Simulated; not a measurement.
C2H7InO2 (`C[O][InH][O]C`), relaxed with RKS PBE0-D4/def2-TZVP from a GFN2-xTB geometry. The force threshold is 0.005 eV/Å; the program also tests the step.

Charge 0, multiplicity 1. In takes the def2 core potential.

Start:

```xyz
12

C    -2.079   -0.622   -1.300
O    -1.430    0.599   -1.568
In    0.200    1.117   -0.570
O     0.759   -0.250    0.773
C     1.866   -0.161    1.635
H    -2.473   -0.661   -0.277
H    -1.418   -1.483   -1.454
H    -2.917   -0.692   -2.001
H     1.001    2.597   -0.863
H     1.521   -0.257    2.670
H     2.407    0.788    1.541
H     2.563   -0.976    1.415
```

(1) How much energy does the relaxation release, and in how many steps? (Estimate.)

(2) Which bonds change most? (Best estimate.)

(3) Give the relaxed structure. (An estimate is asked.)

Answers

(1) The calculation gave: 3.53 kJ/mol, in 39 steps, 7 of them rejected.

(2) The program gave: In3–H9 from 1.709 to 1.691 Å; In3–O4 from 1.996 to 1.981 Å; O2–In3 from 1.980 to 1.966 Å; O4–C5 from 1.406 to 1.400 Å.

(3) Computed: 
```xyz
12

C    -2.060   -0.597   -1.199
O    -1.471    0.657   -1.445
In    0.169    1.239   -0.528
O     0.723   -0.249    0.657
C     1.854   -0.228    1.482
H    -3.032   -0.467   -0.708
H    -1.449   -1.251   -0.567
H    -2.234   -1.111   -2.152
H     0.971    2.716   -0.713
H     1.560   -0.333    2.534
H     2.452    0.692    1.401
H     2.517   -1.068    1.237
```

Wall times of runs on this molecule (12 atoms): PBE0-D4/def2-TZVP relaxation, 2.6 min; PBE0-D4/def2-TZVP vibrational analysis, 3.9 min. They ran on 4 threads of Arm Neoverse V1. The hosts were shared, so the times are rough. The program was a development build.
